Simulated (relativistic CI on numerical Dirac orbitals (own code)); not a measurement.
Radial parameters of Bk76+

Method of calculation: Dirac-Coulomb-Breit CI, KLI orbitals optimised for each configuration, model QED (radiative potential, 1s self-energy scaled to tabulated hydrogen-like ionisation energies), unscaled Slater integrals (own radial code, finite nucleus).

Slater integrals F^k, G^k are unscaled and averaged over j, outside the closed core [Ne]; ζ comes from projecting the Hamiltonian with its Breit term on Σ l·s of the shell.

- 3s²3p⁶3d³: F^2(3d,3d) = 851170, F^4(3d,3d) = 550290, ζ(3d) = 850840 cm⁻¹; <r>(3d) = 0.1202, <r^2>(3d) = 0.01671 (bohr units).
- 3s²3p⁵3d⁴: ζ(3p) = 6.9739e+06, F^2(3d,3d) = 850480, F^4(3d,3d) = 549830, F^2(3p,3d) = 736730, G^1(3p,3d) = 778300, G^3(3p,3d) = 519760, ζ(3d) = 846410 cm⁻¹; <r>(3p) = 0.1322, <r^2>(3p) = 0.02042, <r>(3d) = 0.1203, <r^2>(3d) = 0.01673 (bohr units).
- 3s3p⁶3d⁴: F^2(3d,3d) = 850340, F^4(3d,3d) = 549730, G^2(3s,3d) = 635100, ζ(3d) = 849510 cm⁻¹; <r>(3s) = 0.13, <r^2>(3s) = 0.01946, <r>(3d) = 0.1203, <r^2>(3d) = 0.01674 (bohr units).

(1) Give the Racah parameters of the d shell in 3s²3p⁶3d³.

Averages of the first 10 configurations, taken without configuration mixing, which lowers the lowest level and can move excited configurations by several eV; other configurations of the list can lie among them:

```
Configuration  Parity  States  Average energy above the lowest level (eV)
    3s²3p⁶3d³    even     120                                       480.3
    3s²3p⁵3d⁴     odd    1260                                      1501.6
     3s3p⁶3d⁴    even     420                                      2720.5
  3s²3p⁶3d²4s    even      90                                      4114.1
  3s²3p⁶3d²4p     odd     270                                      4584.9
  3s²3p⁶3d²4d    even     450                                      4994.2
  3s²3p⁵3d³4s     odd    1440                                      5121.8
  3s²3p⁶3d²4f     odd     630                                      5222.3
  3s²3p⁵3d³4p    even    4320                                      5593.0
 3s²3p⁶3d4s4p     odd     120                                      8263.7
```

Results:

(1) B = F²/49 − 5F⁴/441 = 11132 cm⁻¹ and C = 35F⁴/441 = 43674 cm⁻¹.

Time and hardware: the calculation behind this took 2 s (wall time) on one thread of Arm Neoverse N1. The host was shared, so the time is rough.
